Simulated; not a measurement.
Reaction (redistribution): `CC(Br)[TeH]` + `[SiH3]C[AsH2]` → `[AsH2]C[TeH]` + `CC([SiH3])Br`

Gas-phase electronic energies from the program, PBE0-D4/def2-TZVP geometries. CCSD(T)/CBS is the MP2 limit (def2-TZVPP, def2-QZVPP) plus CCSD(T) − MP2 in def2-TZVPP, frozen cores. Functionals use def2-TZVPP. B3LYP here is the variant with VWN-RPA as its local correlation; programs differ in this. def2 core potentials past Kr. For As, Br, Te outer-core shells are correlated without core-valence functions, which leaves a few kJ/mol of doubt a bond. Scalar relativity is left out up to krypton.

`CC(Br)[TeH]`:

Z-matrix (Å, degrees):
```
C
C 1 1.504
H 1 1.094 2 110.5
H 1 1.094 2 109.5 3 -119.3
H 1 1.090 2 111.2 3 121.0
Br 2 1.949 1 111.0 3 -59.4
Te 2 2.158 1 114.3 3 -178.7
H 2 1.087 1 112.6 3 57.7
H 7 1.664 2 92.9 1 -56.8
```

`[SiH3]C[AsH2]`:

```xyz
10

Si   -0.692    0.517   -0.889
C     0.889   -0.214   -0.217
As    0.778   -0.801    1.671
H    -0.545    0.936   -2.312
H    -1.075    1.708   -0.085
H    -1.785   -0.489   -0.806
H     1.195   -1.088   -0.799
H     1.709    0.507   -0.274
H    -0.554   -1.531    1.528
H     0.080    0.456    2.183
```

`[AsH2]C[TeH]`:

Z-matrix (Å, degrees):
```
C
Te 1 2.145
As 1 1.976 2 108.7
H 1 1.086 2 109.5 3 123.5
H 1 1.088 2 107.5 3 -116.7
H 2 1.659 1 94.3 3 148.6
H 3 1.527 1 95.7 2 147.9
H 3 1.526 1 95.1 2 56.0
```

`CC([SiH3])Br`:

```xyz
11

C    -0.395    0.321    1.338
C     0.197    0.622   -0.022
Si    0.033   -0.777   -1.278
Br    2.119    0.994    0.139
H     0.047   -0.577    1.774
H    -1.472    0.156    1.238
H    -0.240    1.149    2.033
H    -0.216    1.546   -0.430
H    -1.415   -1.077   -1.470
H     0.714   -1.983   -0.747
H     0.627   -0.373   -2.575
```

(1) Is it downhill or uphill in electronic energy at CCSD(T)/CBS, and by how much? (Estimate.)

(2) What do these levels give: BLYP-D4, B3LYP-D4, BHLYP, CAM-B3LYP, CCSD(T)/def2-SVP, SCS-MP2/def2-QZVPP? (Estimate.)

Largest T1 diagnostic among the species: 0.011.

## Answers

(1) The program gave: Uphill: ΔE = +9.4 kJ/mol.

(2) The program gave: BLYP-D4 10.2, B3LYP-D4 9.3, BHLYP 6.7, CAM-B3LYP 7.9, CCSD(T)/def2-SVP 9.2, SCS-MP2/def2-QZVPP 10.2 kJ/mol.

Leaving LDA and LC-ωPBE aside and taking each functional with its dispersion term where it has one, the values, not all of them listed here, spread over 5.0 kJ/mol, from BHLYP-D4 to B97M-V. In def2-TZVPP, CCSD(T) changes the Hartree–Fock value by +5.9 kJ/mol (the triples alone add +0.9 kJ/mol) and MP2 changes it by +8.4 kJ/mol.

Wall times of runs on species here (8 to 11 atoms): BLYP-D4/def2-TZVPP single point (4 runs), 1.4 to 3.1 s each; PBE0-D4/def2-TZVPP single point (4 runs), 2.1 to 5.5 s each; B3LYP-D4/def2-TZVPP single point (4 runs), 3.1 to 8 s each; B97M-V/def2-TZVPP single point (4 runs), 6.5 to 16 s each; PBE0-D4/def2-TZVP relaxation (4 runs), 17 to 45 s each; PBE0-D4/def2-TZVP vibrational analysis (4 runs), 73 s to 3.5 min each. They ran on 2 to 4 threads of various Arm Neoverse and Intel Xeon processors. The hosts were shared with other jobs. The program was a development build.
